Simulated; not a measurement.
The structure below was handed to an optimiser as a first guess. Al(Me)2(OH) (intended: SMILES [CH3][Al]([CH3])[OH]), torsions set: C2-Al1-C6-H7 = 120 deg, C6-Al1-C2-H3 = 0 deg; pre-relaxed with PBE/def2-TZVP. The geometry shown is the pre-relaxed one.

```xyz
11

Al     0.3333    -0.0130     0.1962
C     -1.0824    -1.3791     0.2226
H     -1.9422    -1.1010    -0.4050
H     -1.4584    -1.5489     1.2444
H     -0.7089    -2.3507    -0.1394
C      0.2974     1.6556    -0.8286
H      0.4100     2.5262    -0.1633
H     -0.6330     1.7852    -1.4001
H      1.1381     1.6969    -1.5393
O      1.7621    -0.2405     1.1345
H      1.8840    -1.0309     1.6782
```
Charge 0, spin multiplicity 1.

The numbers are results of frozen-core MP2/def2-TZVP, restricted as run, not measurements.

After 6 energy evaluations the energy has fallen by 0.010 eV and the intended bonds are there. The end point (C1, close to Cs): saddle of order 1 or more (56i, 36i cm⁻¹; values under 40i may be noise). The set torsions now read 123, -1°. The lowest imaginary mode moves mainly H9, H7, H8.
Displaced along the imaginary mode, the structure relaxes by a further 0.007 eV and now the bonds are those of the previous point (now against before: another conformation, H–C–Al–O torsions 7/36/83/113/129/158° against 57/58/60/61/178/179°). The end point (C1): very flat minimum (lowest mode 19 cm⁻¹; its symmetry is not resolved). The set torsions now read 68, -22°.

Final geometry:
```xyz
11

Al     0.3695    -0.0249     0.1988
C     -1.1180    -1.2964     0.3124
H     -2.0756    -0.8305     0.0679
H     -1.2099    -1.7490     1.3027
H     -0.9759    -2.1182    -0.3970
C      0.3186     1.6150    -0.8574
H     -0.3983     2.3280    -0.4388
H     -0.0050     1.4205    -1.8838
H      1.2908     2.1090    -0.8974
O      1.8302    -0.3266     1.0410
H      1.9527    -1.1017     1.5946
```

Bonds are judged by distance (1.2 times the sum of covalent radii, 1.32 for bridging hydrogen, 1.5 where pieces are held stiffly; atoms across a flat four-ring of two O, N, S or halogen bridges, and doubly bridged s-block atoms, are not joined).

The first relaxation and Hessian took about 6 core-minutes (a rough figure).
